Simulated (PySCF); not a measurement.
## Am⁶¹⁺: ionisation energy

Am⁶¹⁺ [Ar] 3d10 4s2 4p4 [4p1/2^2 4p3/2^2, M_J = 2] → Am⁶²⁺ [Ar] 3d10 4s2 4p3 [4p1/2^2 4p3/2^1, M_J = 3/2], as a difference of total energies. All numbers are calculated (PySCF 2.14, the two-component X2C-1e Hamiltonian, in an even-tempered Gaussian basis (16 s from 11 bohr⁻², ratio 2.8; 14 p from 14 bohr⁻², ratio 2.8; 8 d from 25 bohr⁻², ratio 2.8; 4 f from 61 bohr⁻², ratio 3)). Correlated levels: [Ne] frozen; the 78 highest virtual spinors dropped. "Screened" scales the spin-orbit matrix elements by Boettger's factors to mimic the two-electron term; Breit and QED terms are absent.

```json
{"method": "GHF (spin-free)", "ionisation energy (eV)": "4192.6"}
{"method": "GMP2 (spin-free)", "ionisation energy (eV)": "4194.0"}
{"method": "GHF (screened spin-orbit)", "ionisation energy (eV)": "4106.0"}
{"method": "GMP2 (screened spin-orbit)", "ionisation energy (eV)": "4107.0"}
```

Breit and QED terms and the two-electron picture change are absent.

The spin-free rows relax to the high-spin LS determinant and lack the spin-orbit shift.

The labels give the starting determinants; with spin-orbit coupling the two ends relaxed to ⟨J²⟩ = 6.00, ⟨L²⟩ = 3.47, ⟨S²⟩ = 1.54 and ⟨J²⟩ = 3.75, ⟨L²⟩ = 2.76, ⟨S²⟩ = 1.60.

For comparison: 4115 ± 12 eV (theoretical estimate listed by NIST; NIST Atomic Spectra Database, ionization energies).
